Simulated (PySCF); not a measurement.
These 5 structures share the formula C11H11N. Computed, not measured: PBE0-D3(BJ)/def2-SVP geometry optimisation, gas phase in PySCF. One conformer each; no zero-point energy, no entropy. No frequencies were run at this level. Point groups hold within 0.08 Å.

**Question.** Order them by energy at this level, lowest first, and give relative energies in kJ/mol.
A. `[cH:1]1[cH:2][cH:3][n:4]([C@H:5]2[C@H:6]3[CH:7]=[CH:8][C@@H:9]2[CH:10]=[CH:11]3)[cH:12]1` with C3–N4–C5–C6 26°
B. `[CH2:1]=[CH:2][C@@H:3]1[C@H:4]([C:5]#[N:6])[C@@:7]12[CH:8]=[CH:9][CH:10]=[C:11]2[CH3:12]` with C1–C2–C3–C4 -35°
C. `[CH2:1]=[CH:2][C:3]1=[C:4]([C@@H:5]([CH3:6])[C:7]#[N:8])[C:9](=[CH2:10])[C:11]1=[CH2:12]` with C1–C2–C3–C4 177°, C3–C4–C5–C6 -106°
D. `[cH:1]1[cH:2][c:3]2[cH:4][c:5]([CH:6]3[CH2:7][CH2:8]3)[cH:9][cH:10][n:11]2[cH:12]1` with C4–C5–C6–C7 38°
E. `[CH2:1]=[C:2]=[C:3]([CH3:4])/[CH:5]=[N:6]/[c:7]1[cH:8][cH:9][cH:10][cH:11][cH:12]1` with C2–C3–C5–N6 180°, C5–N6–C7–C8 143°

**Answer.** D (0.0), E (119.1), A (132.0), B (197.8), C (276.0).

As drawn, the lowest has an aromatic ring and a three-membered ring, which the highest lacks; the highest has a four-membered ring, a C≡N group and a C=C bond outside aromatic rings, which the lowest lacks.

| SMILES | E (Eh) | E rel (kJ/mol) | dipole (D) | point group | A, B, C (MHz) |
| --- | --- | --- | --- | --- | --- |
| c1cc2cc(C3CC3)ccn2c1 | -479.62518 | 0.0 | 1.58 | near Cs | 2540, 593.3, 499.9 |
| C=C=C(C)/C=N/c1ccccc1 | -479.57980 | 119.1 | 1.57 | C1 | 2577, 405.8, 363.9 |
| c1ccn([C@H]2[C@H]3C=C[C@@H]2C=C3)c1 | -479.57492 | 132.0 | 2.22 | C1 | 2487, 727.1, 684.3 |
| C=C[C@@H]1[C@H](C#N)[C@@]12C=CC=C2C | -479.54983 | 197.8 | 3.34 | C1 | 1465, 772.0, 744.9 |
| C=CC1=C([C@@H](C)C#N)C(=C)C1=C | -479.52006 | 276.0 | 2.86 | C1 | 1157, 835.4, 521.5 |

Timing: 5 timed runs behind this (PBE0-D3(BJ)/def2-SVP geometry optimisation; inputs of 23 atoms) took 3.5 to 9.5 min of wall time each (median 4.4 min), on one thread of various AMD EPYC, Arm Neoverse and Intel Xeon processors (where recorded). Some hosts were shared, so the times are rough.
